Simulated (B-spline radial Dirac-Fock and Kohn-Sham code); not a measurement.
These are calculated numbers from a radial finite-basis atomic code; the model is multi-electron Dirac-Fock with separately optimised hole states, Breit and Lamb-shift corrections added in first order. Free atoms and ions in their tabulated ground configurations, energies from the vacuum level.

Q: Order these levels by binding energy, lowest first.
A. Os⁴⁺ 3s
B. Ir³⁺ 3d5/2
C. P 1s
D. Np⁶⁺ 3d5/2
E. Tb³⁺ 3p1/2
F. Th⁷⁺ 3d3/2

A: E (1806.9 eV), B (2086.5 eV), C (2152.7 eV), A (3117.8 eV), F (3584.3 eV), D (3756.0 eV).
